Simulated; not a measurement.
Start from `C=[CH][GeH2][CH]=C` and change one atom or group to get `C=[CH][GeH2][OH]`.

PBE0-D4/def2-TZVP geometries, multiplicity 1. Each molecule was computed in one conformer, which needn't be the lowest.

Scalar relativity is left out up to krypton.

| property | `C=[CH][GeH2][CH]=C` |
| --- | --- |
| HOMO–LUMO gap (ωB97M-V/def2-TZVPP) / eV | 11.54 |
| HOMO energy (B3LYP/def2-TZVPP) / eV | -7.48 |
| HOMO energy (ωB97M-V/def2-TZVPP) / eV | -9.92 |
| LUMO energy (B3LYP/def2-TZVPP) / eV | -0.65 |
| size of the dipole moment (B3LYP/def2-TZVPP) / D | 0.70 |
| size of the dipole moment (ωB97M-V/def2-TZVPP) / D | 0.70 |

Question: Give the same properties after the change, and the shifts. (An estimate is asked.)

Answer: the program gave:
| property | `C=[CH][GeH2][OH]` | shift |
| --- | --- | --- |
| HOMO–LUMO gap (ωB97M-V/def2-TZVPP) / eV | 11.92 | 0.38 |
| HOMO energy (B3LYP/def2-TZVPP) / eV | -7.77 | -0.29 |
| HOMO energy (ωB97M-V/def2-TZVPP) / eV | -10.24 | -0.32 |
| LUMO energy (B3LYP/def2-TZVPP) / eV | -0.64 | 0.01 |
| size of the dipole moment (B3LYP/def2-TZVPP) / D | 1.69 | 0.99 |
| size of the dipole moment (ωB97M-V/def2-TZVPP) / D | 1.70 | 1.00 |

Dipoles are sizes alone; their direction can turn.

B3LYP here is the variant with VWN-RPA as its local correlation; programs differ in this.

Positive LUMOs are unbound, so they and the gaps depend on the basis.

Wall-clock times of runs on species here (10 to 13 atoms): PBE0-D4/def2-TZVPP single point (2 runs), 2.3 to 4 s each; wB97M-V/def2-TZVPP single point (2 runs), 8.5 to 19 s each; PBE0-D4/def2-TZVP relaxation (2 runs), 21 to 35 s each. They ran on 4 threads of Arm Neoverse V2 or Intel Xeon Platinum 8375C. The hosts were shared, and the program was a development build.
